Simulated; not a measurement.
Molecular dynamics of C$_{4}$H$_{12}$FGa

Input:

```yaml
crystal:
  periodic: [false, false, false]
  atoms:
    - { symbol: Ga, position_ang: [0.072134, 0.089274, -0.338532] }
    - { symbol: H, position_ang: [-0.066068, 0.593764, 1.381051] }
    - { symbol: C, position_ang: [1.932975, 0.384977, -0.953384] }
    - { symbol: H, position_ang: [2.148993, -0.418151, -1.692486] }
    - { symbol: H, position_ang: [1.958739, 1.336034, -1.528787] }
    - { symbol: C, position_ang: [2.968487, 0.385863, 0.176769] }
    - { symbol: H, position_ang: [4.003174, 0.514922, -0.206826] }
    - { symbol: H, position_ang: [2.782986, 1.205857, 0.901262] }
    - { symbol: H, position_ang: [2.944764, -0.562356, 0.751748] }
    - { symbol: C, position_ang: [-1.737937, 0.064717, -1.146698] }
    - { symbol: H, position_ang: [-2.355135, -0.598958, -0.504479] }
    - { symbol: H, position_ang: [-2.153824, 1.087325, -1.008507] }
    - { symbol: C, position_ang: [-1.808833, -0.360719, -2.619178] }
    - { symbol: H, position_ang: [-2.850632, -0.34171, -3.005214] }
    - { symbol: H, position_ang: [-1.210862, 0.304612, -3.276559] }
    - { symbol: H, position_ang: [-1.429218, -1.39226, -2.772907] }
    - { symbol: F, position_ang: [0.19684, -1.51759, 0.994145] }
    - { symbol: H, position_ang: [0.053319, -0.460696, 1.468084] }
basis:
  gaussian: { orbitals: def2-SVP }
hamiltonian:
  xc: pbe
md:
  timestep: 0.5
  n_steps: 200
  ensemble: nve
  temperature: 300.0
  initial_velocities: maxwell_boltzmann
  seed: 11437
```

Command:

```bash
$ dft run input.yaml --threads 4 --pin off --max-ram 5120MiB --backend cpu --events-out ev --progress --plain --runs-dir out
```

It starts at the highest image of a converged band, a first-order saddle point between two minima.

Output, in part (one step line in 7, the closing report, with atoms numbered from 0):

```
md step     0: t =     0.00 fs  T =   300.0 K  F+E_penalty+E_count = -59409.69471086 eV  E_kin = 0.620448 eV  conserved = -59409.07426286 eV  (31 SCF iters)
md step     7: t =     3.50 fs  T =   181.4 K  F+E_penalty+E_count = -59409.44746245 eV  E_kin = 0.375129 eV  conserved = -59409.07233388 eV  (32 SCF iters)
md step    14: t =     7.00 fs  T =   109.8 K  F+E_penalty+E_count = -59409.29978803 eV  E_kin = 0.226989 eV  conserved = -59409.07279942 eV  (32 SCF iters)
md step    21: t =    10.50 fs  T =   135.8 K  F+E_penalty+E_count = -59409.35432022 eV  E_kin = 0.280869 eV  conserved = -59409.07345168 eV  (32 SCF iters)
md step    28: t =    14.00 fs  T =   135.8 K  F+E_penalty+E_count = -59409.35311994 eV  E_kin = 0.280768 eV  conserved = -59409.07235188 eV  (32 SCF iters)
md step    35: t =    17.50 fs  T =   166.0 K  F+E_penalty+E_count = -59409.41696690 eV  E_kin = 0.343369 eV  conserved = -59409.07359754 eV  (31 SCF iters)
md step    42: t =    21.00 fs  T =   141.9 K  F+E_penalty+E_count = -59409.36619740 eV  E_kin = 0.293504 eV  conserved = -59409.07269334 eV  (32 SCF iters)
md step    49: t =    24.50 fs  T =   155.8 K  F+E_penalty+E_count = -59409.39492505 eV  E_kin = 0.322286 eV  conserved = -59409.07263906 eV  (31 SCF iters)
md step    56: t =    28.00 fs  T =   190.3 K  F+E_penalty+E_count = -59409.46702865 eV  E_kin = 0.393575 eV  conserved = -59409.07345320 eV  (30 SCF iters)
md step    63: t =    31.50 fs  T =   184.6 K  F+E_penalty+E_count = -59409.45404916 eV  E_kin = 0.381696 eV  conserved = -59409.07235300 eV  (31 SCF iters)
md step    70: t =    35.00 fs  T =   217.0 K  F+E_penalty+E_count = -59409.52189509 eV  E_kin = 0.448761 eV  conserved = -59409.07313420 eV  (31 SCF iters)
md step    77: t =    38.50 fs  T =   187.3 K  F+E_penalty+E_count = -59409.46058915 eV  E_kin = 0.387268 eV  conserved = -59409.07332102 eV  (31 SCF iters)
md step    84: t =    42.00 fs  T =   107.7 K  F+E_penalty+E_count = -59409.29489681 eV  E_kin = 0.222806 eV  conserved = -59409.07209093 eV  (32 SCF iters)
md step    91: t =    45.50 fs  T =   143.6 K  F+E_penalty+E_count = -59409.37034246 eV  E_kin = 0.297091 eV  conserved = -59409.07325134 eV  (32 SCF iters)
md step    98: t =    49.00 fs  T =   177.3 K  F+E_penalty+E_count = -59409.43954662 eV  E_kin = 0.366593 eV  conserved = -59409.07295324 eV  (32 SCF iters)
md step   105: t =    52.50 fs  T =   187.6 K  F+E_penalty+E_count = -59409.46061410 eV  E_kin = 0.388028 eV  conserved = -59409.07258571 eV  (32 SCF iters)
md step   112: t =    56.00 fs  T =   227.4 K  F+E_penalty+E_count = -59409.54403850 eV  E_kin = 0.470392 eV  conserved = -59409.07364605 eV  (31 SCF iters)
md step   119: t =    59.50 fs  T =   206.9 K  F+E_penalty+E_count = -59409.50042603 eV  E_kin = 0.427921 eV  conserved = -59409.07250515 eV  (31 SCF iters)
md step   126: t =    63.00 fs  T =   215.8 K  F+E_penalty+E_count = -59409.51935664 eV  E_kin = 0.446287 eV  conserved = -59409.07306949 eV  (30 SCF iters)
md step   133: t =    66.50 fs  T =   219.5 K  F+E_penalty+E_count = -59409.52735227 eV  E_kin = 0.454053 eV  conserved = -59409.07329916 eV  (30 SCF iters)
md step   140: t =    70.00 fs  T =   210.6 K  F+E_penalty+E_count = -59409.50840932 eV  E_kin = 0.435642 eV  conserved = -59409.07276744 eV  (31 SCF iters)
md step   147: t =    73.50 fs  T =   189.5 K  F+E_penalty+E_count = -59409.46517416 eV  E_kin = 0.391954 eV  conserved = -59409.07322042 eV  (31 SCF iters)
md step   154: t =    77.00 fs  T =   143.7 K  F+E_penalty+E_count = -59409.36983745 eV  E_kin = 0.297264 eV  conserved = -59409.07257300 eV  (31 SCF iters)
md step   161: t =    80.50 fs  T =   169.4 K  F+E_penalty+E_count = -59409.42319394 eV  E_kin = 0.350276 eV  conserved = -59409.07291802 eV  (31 SCF iters)
md step   168: t =    84.00 fs  T =   205.7 K  F+E_penalty+E_count = -59409.49882027 eV  E_kin = 0.425414 eV  conserved = -59409.07340663 eV  (30 SCF iters)
md step   175: t =    87.50 fs  T =   180.8 K  F+E_penalty+E_count = -59409.44647227 eV  E_kin = 0.374015 eV  conserved = -59409.07245772 eV  (30 SCF iters)
md step   182: t =    91.00 fs  T =   188.4 K  F+E_penalty+E_count = -59409.46274646 eV  E_kin = 0.389630 eV  conserved = -59409.07311690 eV  (30 SCF iters)
md step   189: t =    94.50 fs  T =   184.3 K  F+E_penalty+E_count = -59409.45426676 eV  E_kin = 0.381199 eV  conserved = -59409.07306798 eV  (32 SCF iters)
md step   196: t =    98.00 fs  T =   166.5 K  F+E_penalty+E_count = -59409.41689490 eV  E_kin = 0.344267 eV  conserved = -59409.07262784 eV  (31 SCF iters)
md step   200: t =   100.00 fs  T =   164.7 K  F+E_penalty+E_count = -59409.41362962 eV  E_kin = 0.340551 eV  conserved = -59409.07307889 eV  (31 SCF iters)
Total energy: -59409.41367355 eV, -2183.2556833559 hartree
Atom 0 at     0.050674     0.261265    -0.287016 Å, force     0.480668    -0.018633    -0.886938 eV/Å
Atom 1 at    -0.242421     0.417643     1.317824 Å, force     0.130325     0.010772    -0.059872 eV/Å
Atom 2 at     1.949581     0.220925    -1.030963 Å, force    -0.010591    -0.214165     1.751970 eV/Å
Atom 3 at     1.986756    -0.840537    -1.335811 Å, force     0.136518    -0.318715    -0.122653 eV/Å
Atom 4 at     2.132542     0.778042    -1.951226 Å, force    -0.247775     0.506635    -0.422590 eV/Å
Atom 5 at     3.083421     0.498800     0.020270 Å, force    -0.717755    -0.251545    -0.490423 eV/Å
Atom 6 at     4.031578     0.647119    -0.517988 Å, force     0.469535    -0.355008     0.085383 eV/Å
Atom 7 at     2.949341     1.429255     0.582697 Å, force    -0.319716     0.518324     0.130375 eV/Å
Atom 8 at     3.151894    -0.288692     0.808513 Å, force     0.143848    -0.009097    -0.409803 eV/Å
Atom 9 at    -1.667145     0.019145    -1.288392 Å, force     0.264772    -0.261148     0.119923 eV/Å
Atom 10 at    -2.110953    -0.681232    -0.572197 Å, force    -0.586968    -0.507816     0.165072 eV/Å
Atom 11 at    -2.250264     0.934437    -1.172954 Å, force    -0.252908     0.682672     0.363970 eV/Å
Atom 12 at    -1.804643    -0.409696    -2.743656 Å, force    -0.267764     0.194025    -0.564880 eV/Å
Atom 13 at    -2.876245    -0.427837    -3.116550 Å, force     0.520404     0.261292     0.400524 eV/Å
Atom 14 at    -1.255945     0.345934    -3.363684 Å, force    -0.164409    -0.522952    -0.159728 eV/Å
Atom 15 at    -1.458983    -1.437368    -2.977249 Å, force     0.431357     0.106483     0.102491 eV/Å
Atom 16 at     0.135627    -1.978504     1.190764 Å, force    -0.031989     0.288545    -0.158040 eV/Å
Atom 17 at    -0.053792    -1.082090     1.496667 Å, force     0.022452    -0.109671     0.155219 eV/Å
Dipole moment:    -0.020867     0.293936    -0.108832 e Å
```

The run went to its last step. The conserved energy stayed within 0.13 meV per atom of its start (net change 0.066 meV per atom), so the integration is sound. A run of 0.1 ps of so small a system gives no equilibrium averages. The orbitals stay closed-shell, which can raise the energy where a bond breaks towards radicals; this wasn't checked here.

The step under study would form Ga1–F17, H2–H18 and break Ga1–H2, F17–H18. These pairs go: Ga1–F17 2.09 → 2.68 Å, H2–H18 1.06 → 1.52 Å, Ga1–H2 1.80 → 1.64 Å, F17–H18 1.17 → 0.97 Å. In the last frame they stand as before the step (other bonds may differ from the relaxed reactants and products). Also parted: Ga1–H18 1.89 → 2.24 Å. It ends as C4H11Ga + FH. Pairs count as bonded within 1.25 times the sum of covalent radii (0.12 Å more for H–H).

Last frame:

```xyz
18
Properties=species:S:1:pos:R:3
Ga 0.051 0.261 -0.287
H -0.242 0.418 1.318
C 1.950 0.221 -1.031
H 1.987 -0.841 -1.336
H 2.132 0.778 -1.951
C 3.083 0.499 0.020
H 4.032 0.647 -0.518
H 2.949 1.429 0.583
H 3.152 -0.289 0.808
C -1.667 0.019 -1.288
H -2.111 -0.681 -0.572
H -2.250 0.934 -1.173
C -1.805 -0.410 -2.744
H -2.876 -0.428 -3.117
H -1.256 0.346 -3.364
H -1.459 -1.437 -2.977
F 0.136 -1.978 1.191
H -0.054 -1.082 1.497
```

Run time: 8 min on 4 threads of Intel(R) Xeon(R) Platinum 8259CL CPU @ 2.50GHz (Skylake/Cascade Lake) (shared host), peak memory 0.29 GiB.
